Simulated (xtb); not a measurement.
The xtb input:
```
$ xtb mol.xyz --gfn 2 --etemp 3000 --json

# file mol.xyz
4

B      0.00000000     0.00000000    -0.00000000
H     -1.13586369    -0.05694986    -0.25006823
H      0.42206688    -0.56959653     0.92378735
H      0.71379681     0.62654639    -0.67371912
```

What does this run give for the total energy (a free energy at this electronic temperature), partial charges in atom order, dipole moment, HOMO-LUMO gap?


* **total energy (a free energy at this electronic temperature)**: -2.740136 Ha
* **partial charges in atom order**: B1 0.24, H2 -0.08, H3 -0.08, H4 -0.08
* **dipole moment**: 0.00 D
* **HOMO-LUMO gap**: 4.50 eV
